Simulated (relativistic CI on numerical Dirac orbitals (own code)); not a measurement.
These numbers are calculated, not measured: Dirac-Coulomb-Breit CI, separate exchange-only KLI orbitals for each configuration, model QED (radiative potential, 1s self-energy scaled to tabulated hydrogen-like ionisation energies up to Z = 110 and extrapolated), unscaled Slater integrals (own radial code, finite nucleus).

The strongest absorption lines from the ground level of an ion, among the configurations computed and to levels below about 49700 eV (vacuum wavelength in Å, gf): 0.2583 (0.36), 0.3154 (0.39), 0.3156 (0.7), 0.3156 (1.4), 0.3507 (0.57), 0.3663 (0.4), 0.4846 (2.1), 0.8167 (1.3).

(1) Which ion is it?
A. Ts110+
B. Hs101+
C. Ts112+
D. Es92+

## Answers

(1) A. Ts110+ has 7 electrons and the ground level 2s2 2p3 2P°_3/2; the strongest line goes to 2s2 2p2 3d 2D_5/2. The pattern of lines fixes the number of electrons, and along that sequence the line energies rise steadily with the charge (about as its square where n changes within one kind of shell, about linearly where n is kept but much faster in heavy ions where fine structure, which grows about as Z⁴, sets the gap, and irregularly where shells cross), which fixes Z. Configurations outside the model, such as inner-shell arrays, can give stronger lines. At this charge energies of transitions that change n are usually good to better than 1 %, and those within a shell (Δn = 0) to a few per cent.

LS names give the leading component of a level, which can be under half, so a name can repeat, a term be missing and a line seem to break the LS rules.

Cost: the calculation behind this took 0.49 s of wall time on one thread (processor not recorded).
